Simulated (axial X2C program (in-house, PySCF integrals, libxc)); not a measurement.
**Which functional? An output for TsF⁻**

An SCF output computed with an axial X2C code built on PySCF integrals for TsF⁻ at 2.484 Å, two-component, state Ω = 1/2, Ts dyall-acv3z [15s17p12d9f1g], F dyall-av3z [7s6p3d2f] (cores contracted in-house), without its first line:

```
basis functions 252  fitting functions 1231  grid points 5083
iter        total energy     max residual
   1     -53489.592258434     4.23e+00
   2     -53489.652185149     2.17e-02
   3     -53489.653474406     4.43e-03
   4     -53489.653940891     2.34e-03
   5     -53489.654105232     8.84e-04
   6     -53489.654189703     8.59e-04
   7     -53489.654229052     3.11e-04
   8     -53489.654235173     8.70e-05
   9     -53489.654235760     6.48e-05
  10     -53489.654236008     2.45e-05
  11     -53489.654236071     6.88e-06
  12     -53489.654236078     3.71e-06
  13     -53489.654236081     1.51e-06
  14     -53489.654236082     5.55e-07
converged
one-electron -71905.06496088  Coulomb 19050.32231604  exact exchange -785.90620838  xc functional 0.00000000  nuclear repulsion 224.32512202  atomic mean-field constant -73.33050488
```

Problem. Which level of theory produced it?
A. HF
B. PBE0
C. M06

Solution. A. The exact-exchange term against the functional term shows a share of 1 of exact exchange.

Timing: 3 timed runs behind this (inputs of 2 atoms) needed 18 to 25 s of wall time each, on one thread of Arm Neoverse V1. The hosts were shared with other jobs.
